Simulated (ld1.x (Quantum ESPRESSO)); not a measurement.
# How hard is this Ra TM potential?

* Element: radium
* Generator: ld1.x (Quantum ESPRESSO) 7.5
* Type: norm-conserving Troullier–Martins (Kleinman–Bylander form)
* Functional: BP86
* Relativity: fully relativistic
* Frozen core: [Xe] 4f14 5d10
* Valence charge: 10
* Reference configuration: 6s2 6p6 6d0 7s2 7p0
* Partial waves: 6s (bound): rc 2.55 bohr; 6p (bound): rc 3.30 bohr; 5f channel at 0.35 Ry: rc 4.55 bohr; 6d (bound, empty): rc 4.20 bohr
* Local potential: the d channel
* Core correction: none

Open shells are filled in proportion to 2j + 1 (rel_dist='average').

Occupied shells without a wave of their own: 7s. They enter only through the test configuration that unscreens the potential.

The pseudo-atom Hamiltonian at the reference potential is diagonalised in spherical Bessel functions j_l(qr) that vanish at 20 bohr, with q² up to the cutoff. All-electron valence levels (Ry): 6s -2.5613, 7s -0.2511, 6p1/2 -1.5299, 7p1/2 -0.1016, 6p3/2 -1.1161, 7p3/2 -0.0721, 6d3/2 -0.1158, 6d5/2 -0.0984.

Problem. How do the lowest levels (Ry) of each channel move with the cutoff, and are there ghosts?

Solution.

```csv
cutoff (Ry),s #1,s #2,s #3,p1/2 #1,p1/2 #2,p1/2 #3,p3/2 #1,p3/2 #2,p3/2 #3,f5/2 #1,f7/2 #1,f7/2 #2,d3/2 #1,d5/2 #1,d5/2 #2,Σ f·Δε (mRy)
8,-2.5278,-0.2905,-0.0071,-1.5258,-0.1028,0.0408,-1.1153,-0.0744,0.0504,0.0821,0.0821,0.1804,-0.1048,-0.1048,0.0478,79.3
10,-2.5476,-0.2907,-0.0071,-1.5294,-0.1035,0.0406,-1.1154,-0.0744,0.0504,0.0821,0.0821,0.1804,-0.1049,-0.1049,0.0478,31.7
12,-2.5560,-0.2908,-0.0071,-1.5296,-0.1035,0.0406,-1.1158,-0.0744,0.0504,0.0821,0.0821,0.1804,-0.1049,-0.1049,0.0478,12.4
15,-2.5575,-0.2909,-0.0071,-1.5297,-0.1035,0.0406,-1.1161,-0.0744,0.0504,0.0821,0.0821,0.1804,-0.1049,-0.1049,0.0478,8.0
18,-2.5580,-0.2909,-0.0071,-1.5298,-0.1035,0.0406,-1.1161,-0.0744,0.0504,0.0821,0.0821,0.1804,-0.1049,-0.1049,0.0478,6.8
21,-2.5593,-0.2909,-0.0071,-1.5298,-0.1035,0.0406,-1.1161,-0.0744,0.0504,0.0821,0.0821,0.1804,-0.1049,-0.1049,0.0478,4.1
25,-2.5604,-0.2909,-0.0071,-1.5299,-0.1035,0.0406,-1.1161,-0.0744,0.0504,0.0821,0.0821,0.1804,-0.1049,-0.1049,0.0478,1.7
30,-2.5611,-0.2909,-0.0071,-1.5299,-0.1035,0.0406,-1.1161,-0.0744,0.0504,0.0821,0.0821,0.1804,-0.1049,-0.1049,0.0478,0.3
35,-2.5612,-0.2909,-0.0071,-1.5299,-0.1035,0.0406,-1.1161,-0.0744,0.0504,0.0821,0.0821,0.1804,-0.1049,-0.1049,0.0478,0.2
40,-2.5612,-0.2909,-0.0071,-1.5299,-0.1035,0.0406,-1.1161,-0.0744,0.0504,0.0821,0.0821,0.1804,-0.1049,-0.1049,0.0478,0.1
400,-2.5613,-0.2909,-0.0071,-1.5299,-0.1035,0.0406,-1.1161,-0.0744,0.0504,0.0818,0.0821,0.1802,-0.1049,-0.1049,0.0478,0.0
```

Result: no extra level below or beside the all-electron valence levels (s, p1/2, p3/2, f5/2, f7/2, d3/2, d5/2 tested); 10 mRy is reached at 15 Ry and 1 mRy at 30 Ry.

The potential misses its own reference levels by up to 0.5 eV. 1 of 7 tests not solved or not reliable.

Time and hardware: the run behind this took 6 s on one thread (processor not recorded).
